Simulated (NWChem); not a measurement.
```csv
,SMILES,formula,geometry optimised at
A,Cl[Si@H]1C=CO1,C2H3ClOSi,B3LYP/6-31G* (spherical d)
B,[SnH][F],"SnHF, singlet",PBE0/def2-SVP
C,[SnH2],"SnH2, singlet",PBE0/def2-SVP
D,F[Si](F)(O)I,SiHOIF2,PBE0/def2-SVP
```

Task: Rank by dipole moment, lowest first, as NWChem gives it at M06-L/def2-SVP; def2 core potentials past Kr. Flexible species stand in one conformer each, which need not be the lowest.

Result: C (0.87 D), D (1.38 D), A (1.81 D), B (2.75 D)
